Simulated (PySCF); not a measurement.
The aim was a calculation of H5BN2 (SMILES NBN), singlet, geometry from GFN2-xTB with LC-WPBE/6-31G*, TDA (PySCF).

The PySCF input:
```python
from pyscf import gto, scf, dft, tdscf

mol = gto.Mole()
mol.atom = '''
    B    -0.264798   -0.272505   -0.357407
    H    -0.859807   -0.884831   -1.160511
    N    -0.105214    1.111429   -0.510598
    H    -0.476954    1.629438   -1.284495
    H     0.394322    1.685971    0.145369
    N     0.285273   -0.926129    0.753630
    H     0.804167   -0.452602    1.472273
    H     0.201848   -1.912551    0.913175
'''
mol.basis = '6-31g*'
mol.charge = 0
mol.spin = 0
mol.verbose = 3
mol.build()

mf = dft.RKS(mol)
mf.xc = 'lc_wpbe'
mf.kernel()
td = mf.TDDFT_TDA()
td.nstates = 5
td.kernel()
td.analyze()
```

The log (banner, timings and long lists left out):

```
converged SCF energy = -137.342122323763
Traceback (most recent call last):
  File "input.py", line 23, in <module>
  File "site-packages/pyscf/scf/hf.py", line 1813, in __getattr__
AttributeError: 'RKS' object has no attribute 'TDDFT_TDA'
```

Problem. Why isn't this the intended calculation, and what should change?

Solution. The class name is misspelt. The run stops with an error: `AttributeError: 'RKS' object has no attribute 'TDDFT_TDA'`. Mend: TDA.
```diff
 mf.kernel()
-td = mf.TDDFT_TDA()
+td = mf.TDA()
 td.nstates = 5
```
The mended run converges to -137.34212 Eh.
